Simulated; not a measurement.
Isoelectronic series with 12 electrons, each ion in its NIST ground configuration. Method: Dirac Kohn-Sham, PBE, spin-unpolarised, spherical densities, point nucleus; computed with a radial shooting solver on a logarithmic mesh with Libxc functionals. Total energies (hartree) and orbital eigenvalues (eV) (* marks an orbital that is empty in some or all of the ions):

| ion | configuration | E (hartree) | 3d3/2* | 3p3/2* | 3p1/2* | 3s1/2 | 2p3/2 | 2p1/2 |
|---|---|---|---|---|---|---|---|---|
| Rn74+ | [Ne] 3s2 | -16303.2424 | -8868.233 | -9108.549 | -9888.017 | -10092.09 | -21204.72 | -24039.96 |
| Pu82+ | [Ne] 3s2 | -20077.7728 | -10908.00 | -11176.52 | -12392.81 | -12634.15 | -25857.84 | -30246.34 |
| No90+ | [Ne] 3s2 | -24483.2127 | -13179.99 | -13477.36 | -15340.21 | -15627.27 | -31003.75 | -37682.16 |
| Ds98+ | [Ne] 3s2 | -29693.1777 | -15692.62 | -16019.14 | -18847.09 | -19193.01 | -36652.67 | -46743.43 |

Cost: 4 timed runs behind this took 0.05 s of wall time each, on one thread (processor not recorded).
